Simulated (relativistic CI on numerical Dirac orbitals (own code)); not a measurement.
**Line list: Electric-dipole lines, Es²²⁺**

Method of calculation: Dirac-Coulomb-Breit CI, separate exchange-only KLI orbitals for each configuration, model QED, unscaled Slater integrals (own radial code, finite nucleus).

CI space (outside the closed core [Kr] 4d10): 4f14 5s2 5p6 5d9, 4f14 5s2 5p6 5d8 5f, 4f14 5s2 5p5 5d10, 4f14 5s2 5p6 5d8 6s, 4f14 5s2 5p6 5d8 5g, 4f14 5s 5p6 5d10, 4f14 5s2 5p5 5d9 5f, 4f14 5s2 5p6 5d8 6p, 4f14 5s2 5p6 5d7 5f 6s, 4f14 5s2 5p6 5d7 6s 6p, 4f14 5s2 5p6 5d8 6d, 4f14 5s2 5p5 5d9 5g, 4f14 5s 5p6 5d9 5f, 4f14 5s2 5p5 5d9 6s, 4f14 5s2 5p6 5d8 7s, 4f14 5s2 5p6 5d7 5f 5g, 4f14 5s2 5p6 5d8 6f, 4f14 5s2 5p6 5d8 7p, 4f14 5s2 5p6 5d8 7f, 4f14 5s2 5p5 5d9 6d, 4f14 5s2 5p6 5d8 8p, 4f13 5s2 5p6 5d10, 4f14 5s 5p6 5d8 6s 6p, 4f14 5s2 5p6 5d7 6s2, 4f14 5s2 5p6 5d6 5f 6s2, 4f14 5s2 5p6 5d6 5g 6s2, 4f14 5s2 5p5 5d7 5f 6s2, 4f14 5p6 5d10 6s, 4f14 5p5 5d10 5f 6s. Double excitations out of closed p, d and f shells are left out; levels of such configurations are missing from the list, as are those of other unlisted configurations, and high levels can miss mixing partners.

```
λ vac (Å)                              Lower                                  Upper   A (s⁻¹)  E lower (eV)  E upper (eV)
   45.499        4f14 5s2 5p6 5d9 2D_5/2 [1]      4f14 5s2 5p5 5d9 6s 2D°_5/2 [180]  6.74e+11         0.000       272.501
   45.526        4f14 5s2 5p6 5d9 2D_5/2 [1]      4f14 5s2 5p5 5d9 6s 2F°_7/2 [178]  1.14e+12         0.000       272.339
   53.192        4f14 5s2 5p6 5d9 2D_3/2 [2]        4f14 5s2 5p5 5d10 2P°_1/2 [146]  5.83e+12        15.975       249.064
   60.294        4f14 5s2 5p6 5d9 2D_5/2 [1]      4f14 5s2 5p6 5d8 6p 2P°_3/2 [122]  7.97e+11         0.000       205.631
   60.382        4f14 5s2 5p6 5d9 2D_3/2 [2]      4f14 5s2 5p6 5d8 6p 2F°_5/2 [135]  7.45e+11        15.975       221.309
   60.634        4f14 5s2 5p6 5d9 2D_3/2 [2]      4f14 5s2 5p6 5d8 6p 2D°_3/2 [132]  5.63e+11        15.975       220.456
   60.681        4f14 5s2 5p6 5d9 2D_5/2 [1]      4f14 5s2 5p6 5d8 6p 2D°_5/2 [119]  6.84e+11         0.000       204.321
   61.007        4f14 5s2 5p6 5d9 2D_5/2 [1]      4f14 5s2 5p6 5d8 6p 2D°_5/2 [117]  6.03e+11         0.000       203.230
   61.126        4f14 5s2 5p6 5d9 2D_5/2 [1]      4f14 5s2 5p6 5d8 6p 2F°_7/2 [115]  4.56e+11         0.000       202.835
   61.246        4f14 5s2 5p6 5d9 2D_3/2 [2]      4f14 5s2 5p6 5d8 6p 4D°_3/2 [129]  5.74e+11        15.975       218.412
   65.019        4f14 5s2 5p6 5d9 2D_5/2 [1]      4f14 5s2 5p6 5d8 5f 2F°_7/2 [111]  5.05e+12         0.000       190.689
   65.092        4f14 5s2 5p6 5d9 2D_5/2 [1]      4f14 5s2 5p6 5d8 5f 2P°_3/2 [110]  5.20e+12         0.000       190.475
   65.577        4f14 5s2 5p6 5d9 2D_3/2 [2]      4f14 5s2 5p6 5d8 5f 2D°_3/2 [120]  4.36e+12        15.975       205.041
   65.628        4f14 5s2 5p6 5d9 2D_5/2 [1]      4f14 5s2 5p6 5d8 5f 2D°_5/2 [109]  4.61e+12         0.000       188.920
   66.096        4f14 5s2 5p6 5d9 2D_3/2 [2]      4f14 5s2 5p6 5d8 5f 2F°_5/2 [118]  5.98e+12        15.975       203.558
   66.841        4f14 5s2 5p6 5d9 2D_5/2 [1]      4f14 5s2 5p6 5d8 6p 4D°_3/2 [106]  6.88e+11         0.000       185.491
   67.051        4f14 5s2 5p6 5d9 2D_5/2 [1]      4f14 5s2 5p6 5d8 5f 2F°_7/2 [105]  1.72e+12         0.000       184.911
   67.174        4f14 5s2 5p6 5d9 2D_5/2 [1]      4f14 5s2 5p6 5d8 5f 2P°_3/2 [104]  8.69e+11         0.000       184.573
   67.258        4f14 5s2 5p6 5d9 2D_5/2 [1]      4f14 5s2 5p6 5d8 6p 4G°_5/2 [102]  7.18e+11         0.000       184.341
   67.549        4f14 5s2 5p6 5d9 2D_3/2 [2]      4f14 5s2 5p6 5d8 6p 4G°_5/2 [113]  3.72e+11        15.975       199.522
   68.280        4f14 5s2 5p6 5d9 2D_5/2 [1]       4f14 5s2 5p6 5d8 5f 2D°_5/2 [98]  8.31e+11         0.000       181.582
   68.619        4f14 5s2 5p6 5d9 2D_3/2 [2]      4f14 5s2 5p6 5d8 5f 2D°_3/2 [112]  1.92e+12        15.975       196.660
   73.910        4f14 5s2 5p6 5d9 2D_3/2 [2]      4f14 5s2 5p6 5d8 5f 2P°_1/2 [101]  1.98e+12        15.975       183.726
   81.733     4f14 5s2 5p6 5d8 6s 4F_9/2 [3]  4f14 5s2 5p6 5d7 5f 6s 4H°_11/2 [289]  1.13e+11       133.978       285.672
   83.736   4f14 5s2 5p6 5d8 5f 2H°_9/2 [22]       4f14 5s2 5p5 5d9 5f 2H_9/2 [368]  4.23e+11       144.661       292.726
   84.164   4f14 5s2 5p6 5d8 5f 2F°_7/2 [24]       4f14 5s2 5p5 5d9 5f 2H_9/2 [368]  3.28e+11       145.413       292.726
   84.250  4f14 5s2 5p6 5d8 5f 4H°_13/2 [21]      4f14 5s2 5p5 5d9 5f 4H_13/2 [350]  2.94e+11       143.928       291.090
   84.605  4f14 5s2 5p6 5d8 5f 2I°_13/2 [13]      4f14 5s2 5p6 5d8 5g 2I_13/2 [312]  3.30e+11       140.975       287.521
   84.917   4f14 5s2 5p6 5d8 5f 2G°_9/2 [27]      4f14 5s2 5p5 5d9 5f 2H_11/2 [383]  3.74e+11       147.717       293.723
   85.133  4f14 5s2 5p6 5d8 5f 4H°_11/2 [14]      4f14 5s2 5p6 5d8 5g 2I_13/2 [312]  3.85e+11       141.885       287.521
   85.240   4f14 5s2 5p6 5d8 5f 2H°_9/2 [22]      4f14 5s2 5p5 5d9 5f 2H_11/2 [341]  3.04e+11       144.661       290.114
   85.374   4f14 5s2 5p6 5d8 5f 4F°_9/2 [11]       4f14 5s2 5p5 5d9 5f 4F_9/2 [294]  1.98e+11       140.842       286.066
   85.601  4f14 5s2 5p6 5d8 5f 4I°_15/2 [16]      4f14 5s2 5p5 5d9 5f 4I_15/2 [313]  3.32e+11       142.797       287.637
   86.274  4f14 5s2 5p6 5d8 5f 4H°_13/2 [21]      4f14 5s2 5p5 5d9 5f 4I_15/2 [313]  4.87e+11       143.928       287.637
   86.693  4f14 5s2 5p6 5d8 5f 2I°_13/2 [13]      4f14 5s2 5p6 5d8 5g 2K_15/2 [279]  6.24e+11       140.975       283.990
   87.199  4f14 5s2 5p6 5d8 5f 4G°_11/2 [28]      4f14 5s2 5p5 5d9 5f 4H_13/2 [350]  4.80e+11       148.905       291.090
   88.398  4f14 5s2 5p6 5d8 5f 4I°_15/2 [16]      4f14 5s2 5p6 5d8 5g 4K_17/2 [270]  6.92e+11       142.797       283.053
   105.18  4f14 5s2 5p6 5d8 5f 4I°_15/2 [16]      4f14 5s2 5p6 5d8 6d 4H_13/2 [155]  1.37e+11       142.797       260.677
   108.69  4f14 5s2 5p6 5d8 5f 2I°_13/2 [13]      4f14 5s2 5p6 5d8 6d 2H_11/2 [149]  1.21e+11       140.975       255.049
   179.76     4f14 5s2 5p6 5d8 6s 4F_9/2 [3]      4f14 5s2 5p6 5d8 6p 4F°_9/2 [116]  5.22e+10       133.978       202.952
   180.04     4f14 5s2 5p6 5d8 6s 2D_5/2 [6]      4f14 5s2 5p6 5d8 6p 2F°_7/2 [121]  6.34e+10       136.725       205.591
   183.33     4f14 5s2 5p6 5d8 6s 4F_9/2 [3]     4f14 5s2 5p6 5d8 6p 4G°_11/2 [114]  8.31e+10       133.978       201.606
   183.68     4f14 5s2 5p6 5d8 6s 2F_7/2 [5]      4f14 5s2 5p6 5d8 6p 2D°_5/2 [117]  7.54e+10       135.730       203.230
   184.44     4f14 5s2 5p6 5d8 6s 2F_7/2 [5]      4f14 5s2 5p6 5d8 6p 4F°_9/2 [116]  3.22e+10       135.730       202.952
   184.76     4f14 5s2 5p6 5d8 6s 2F_7/2 [5]      4f14 5s2 5p6 5d8 6p 2F°_7/2 [115]  4.65e+10       135.730       202.835
```

Terms are leading LS components. Brackets give the number of a level in order of energy, since labels repeat. The list gives strong lines, with weight on those to low levels, without lines whose two gauges differ by over a factor of 2.5, among the lowest 400 of 6535 levels, so that lines to higher ones, which can be the strongest, are missing. Levels whose partners in the same complex of configurations lie outside the list can be far off, and so can their lines. Rates are taken at the computed energies, electric ones in the length gauge.

At this charge energies of transitions that change n are usually good to better than 1 %, and those within a shell (Δn = 0) to a few per cent.

LS names give the leading component of a level, which can be under half, so a name can repeat, a term be missing and a line seem to break the LS rules.

The run behind this took 10 s of wall time on one thread of Arm Neoverse V2. The host was shared with other jobs, which can slow a run.
